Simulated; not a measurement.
Reactions of CH5AlS2, SMILES `[CH3][Al]([SH])[SH]`.

Computed with an electronic-structure code on PBE0-D4/def2-TZVP structures; ΔE is electronic, products minus reactants. CBS: MP2 limit from def2 TZ/QZ plus the TZ coupled-cluster correction, frozen cores. Small cases extrapolate CCSD(T) itself. DFT in def2-TZVPP. B3LYP here is the variant with VWN-RPA as its local correlation; programs differ in this. No spin–orbit coupling; open shells (•) take unrestricted orbitals. Spin–orbit coupling would lower the free atoms: a little for Al, C, S. For Ge outer-core shells are correlated without core-valence functions, so the limit isn't a true one: a few kJ/mol of doubt a bond, and 10 to 20 or more in all where bonds break to atoms. Scalar relativity is left out up to krypton. Each species was taken in one conformer, which may not be the lowest.

```csv
reaction,MP2/CBS(def2) (kJ/mol),B3LYP-D4 (kJ/mol),CCSD(T)/CBS(def2) (kJ/mol)
`[CH3][Al]([SH])[SH]` + `CBO` → `[SH][AlH][SH]` + `CBOC`,107,92,99
`[CH3][Al]([SH])[SH]` + `N[SiH2][SiH3]` → `[CH3][Al]([NH2])[SH]` + `[SiH3][SiH2]S`,7,7,7
`[CH3][Al]([SH])[SH]` + `[NH2][Ge][NH2]` → `[NH2][Al]([SH])[SH]` + `[CH3][Ge][NH2]`,-13,-12,-15
`[CH3][Al]([SH])[SH]` + `CB(N)O[SiH3]` → `[SiH3][O][Al]([SH])[SH]` + `CB(C)N`,-37,-34,-35
`[CH3][Al]([SH])[SH]` + CH₃OH → `C[O][Al]([SH])[SH]` + CH₄,-135,-138,-133
`[CH3][Al]([SH])[SH]` → Al• + C• + 5 H• + 2 S•,3029,2977,3003
```

Largest T1 diagnostic: 0.018, for Al•.

Extrapolated directly: `[CH3][Al]([SH])[SH]` → Al• + C• + 5 H• + 2 S•.

Wall-clock times of runs on species here (5 to 13 atoms): PBE0-D4/def2-TZVPP single point (16 runs), 0.25 to 7.5 s each; PBE0-D4/def2-TZVP vibrational analysis (13 runs), 1.7 s to 3.5 min each. They ran on 2 to 4 threads of AMD EPYC 7R13 or Arm Neoverse V1 (where recorded). Some hosts were shared with other jobs. The program was a development build.
